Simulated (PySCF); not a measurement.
These 2 structures share the formula C8H8O3Ru (singlet state). Method used: PySCF 2.14.0, PBE0-D3(BJ)/def2-SVP geometry optimisation, gas phase, def2 core potentials past Kr. Energies are electronic, without zero-point or thermal terms, for one conformer each. No frequencies were run at this level. Point groups hold within 0.08 Å.

Question: Order them by energy at this level, lowest first, and give relative energies in kJ/mol.
A. Ru(C5H4Me)(CO)2(OH) (`C[c-]12->[Ru+]345([OH])(<-[C-]#[O+])(<-[C-]#[O+])<-[cH]([cH]->3[cH]->41)[cH]->52`)
B. RuCp(CO)2(OMe) (`C[O][Ru+]1234(<-[C-]#[O+])(<-[C-]#[O+])<-[cH]5[cH]->1[cH]->2[cH-]->3[cH]->45`)

Answer: A (0.0), B (50.9).

```
                                                                          SMILES      E (Eh)  E rel (kJ/mol)  dipole (D)  point group       A, B, C (MHz)
C[c-]12->[Ru+]345([OH])(<-[C-]#[O+])(<-[C-]#[O+])<-[cH]([cH]->3[cH]->41)[cH]->52  -629.31873             0.0        3.32           C1  1096, 795.9, 635.6
    C[O][Ru+]1234(<-[C-]#[O+])(<-[C-]#[O+])<-[cH]5[cH]->1[cH]->2[cH-]->3[cH]->45  -629.29936            50.9        3.55            –  1062, 747.8, 718.6
```

Question: How do the relative energies change in single points at PBE0/pcSseg-1 (def2-TZVP on Ru) (no added dispersion term) on the same geometries?

Answer: 
| SMILES | PBE0-D3(BJ)/def2-SVP (kJ/mol) | PBE0/pcSseg-1 (def2-TZVP on Ru) (kJ/mol) | shift |
| --- | --- | --- | --- |
| C[c-]12->[Ru+]345([OH])(<-[C-]#[O+])(<-[C-]#[O+])<-[cH]([cH]->3[cH]->41)[cH]->52 | 0.0 | 0.0 | 0.0 |
| C[O][Ru+]1234(<-[C-]#[O+])(<-[C-]#[O+])<-[cH]5[cH]->1[cH]->2[cH-]->3[cH]->45 | 50.9 | 52.9 | +2.0 |

Each column counts from its own lowest isomer. The order is unchanged; the largest shift is 2.0 kJ/mol.

Question: As an exercise, what shares would exp(−E/RT) give at 2000 K from these electronic energies alone (no entropy, no degeneracies)?

Answer: RT = 16.629 kJ/mol: C[c-]12->[Ru+]345([OH])(<-[C-]#[O+])(<-[C-]#[O+])<-[cH]([cH]->3[cH]->41)[cH]->52 95.5 %, C[O][Ru+]1234(<-[C-]#[O+])(<-[C-]#[O+])<-[cH]5[cH]->1[cH]->2[cH-]->3[cH]->45 4.5 %.

Wall times with 20 atoms in the input: PBE0/pcSseg-1 Ru:def2-TZVP NMR shielding (2 runs), 1.7 to 3.4 min each; PBE0-D3(BJ)/def2-SVP geometry optimisation (2 runs), 10 to 19 min each. They ran on one thread of AMD EPYC or Arm Neoverse V2. Each time covers all that its run computed. The hosts were shared with other jobs.
